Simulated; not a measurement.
Tl4+, configuration [Xe] 4f14 5d9 (the NIST ground configuration).

All-electron calculation, Dirac Kohn-Sham, PBE, spin-unpolarised, spherical densities, point nucleus; open shells fill j = l - 1/2 first. Program: a radial shooting solver on a logarithmic mesh with Libxc functionals.

Energy parts (hartree):
part                       energy
total                 -20284.9276
kinetic                23516.2760
electron-nucleus      -51139.5919
Hartree                 7718.9065
exchange-correlation    -380.5182

Orbitals (lengths in bohr, moments of r in powers of bohr; r(90%) holds 90 % of the orbital's charge):
orbital	occ.	eigenvalue (hartree)	<1/r>	<r^2>	r(90%)	small-component weight
1s1/2	2	-3143.433	99.55	0.0003686	0.0299	9.53e-02
2s1/2	2	-560.5955	24.56	0.005545	0.107	2.19e-02
2p1/2	2	-538.0901	24.49	0.003911	0.0934	2.20e-02
2p3/2	4	-462.1648	19.69	0.005095	0.105	1.94e-02
3s1/2	2	-135.0890	9.006	0.03596	0.261	7.36e-03
3p1/2	2	-124.9628	8.913	0.03272	0.252	7.30e-03
3p3/2	4	-108.0826	7.658	0.03909	0.275	6.55e-03
3d3/2	4	-91.41796	7.558	0.02987	0.248	6.44e-03
3d5/2	6	-87.81404	7.276	0.03159	0.254	6.24e-03
4s1/2	2	-31.47088	3.819	0.1731	0.562	2.52e-03
4p1/2	2	-27.11131	3.708	0.1760	0.571	2.42e-03
4p3/2	4	-23.00701	3.274	0.2077	0.620	2.13e-03
4d3/2	4	-15.90466	3.075	0.2170	0.646	1.93e-03
4d5/2	6	-15.13901	2.976	0.2280	0.662	1.86e-03
4f5/2	6	-5.97130	2.626	0.2589	0.740	1.49e-03
4f7/2	8	-5.80214	2.588	0.2662	0.750	1.46e-03
5s1/2	2	-6.48527	1.575	0.8590	1.25	6.65e-04
5p1/2	2	-5.01830	1.453	0.9895	1.35	5.80e-04
5p3/2	4	-4.26595	1.296	1.188	1.48	4.92e-04
5d3/2	4	-2.23520	1.023	1.871	1.91	3.18e-04
5d5/2	5	-2.14469	0.9890	1.986	1.97	3.00e-04

The highest occupied level is 5d5/2 at -58.360 eV. The density falls to 0.001 e/bohr^3 at r = 3.04 bohr. For comparison, the ionisation energy in NIST's Atomic Spectra Database is 62.6 eV (measured). In exact Kohn-Sham theory the highest level is minus the ionisation energy, but local and semilocal functionals leave it too shallow, through self-interaction and a potential that decays too fast; potentials with the right tail come closer. Summed over all electrons, <r^2> = 33.96 bohr^2, which gives a Langevin (diamagnetic) susceptibility term of -26.9 x 10^-6 cm^3/mol.

Beside tabulated values, note that spin-unpolarised runs miss the spin-polarisation part of the exchange energy of open shells.

The calculation behind this needed 0.16 s of wall time on one thread (processor not recorded).
